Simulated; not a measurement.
Species: Kr3+. Configuration: [Ar] 3d10 4s2 4p3 (the NIST ground configuration).

Calculated with a radial shooting solver on a logarithmic mesh with Libxc functionals: non-relativistic Kohn-Sham, LDA (Slater exchange, Perdew-Wang correlation), spin-unpolarised, spherical densities, point nucleus.

Energy parts (eV):
| part | energy |
|---|---|
| total | -74757.954 |
| kinetic | 74697.238 |
| electron-nucleus | -177508.888 |
| Hartree | 30517.744 |
| exchange-correlation | -2464.047 |

Orbitals (lengths in bohr, moments of r in powers of bohr; r(max) is where P^2 peaks):
\begin{tabular}{lrrrr}
orbital & occ. & eigenvalue (eV) & r(max) & <r^4> \\ \hline
1s & 2 & -13918.66 & 0.02808 & 0.00001485 \\
2s & 2 & -1844.471 & 0.1584 & 0.002974 \\
2p & 6 & -1673.978 & 0.1251 & 0.002044 \\
3s & 2 & -293.7518 & 0.4774 & 0.1803 \\
3p & 6 & -233.0997 & 0.4674 & 0.2033 \\
3d & 10 & -123.8442 & 0.4090 & 0.2935 \\
4s & 2 & -58.1484 & 1.319 & 9.443 \\
4p & 3 & -43.4504 & 1.454 & 15.54 \\
\end{tabular}

The highest occupied level is 4p at -43.450 eV. The electron density at the nucleus is 3.216e+04 e/bohr^3. For comparison, the ionisation energy in NIST's Atomic Spectra Database is 50.9 eV (measured). In exact Kohn-Sham theory the highest level is minus the ionisation energy, but local and semilocal functionals leave it too shallow, through self-interaction and a potential that decays too fast; potentials with the right tail come closer.

Beside tabulated values, note that spin-unpolarised runs miss the spin-polarisation part of the exchange energy of open shells.

Time and hardware: the run behind this took 0.11 s of wall time on one thread (processor not recorded).
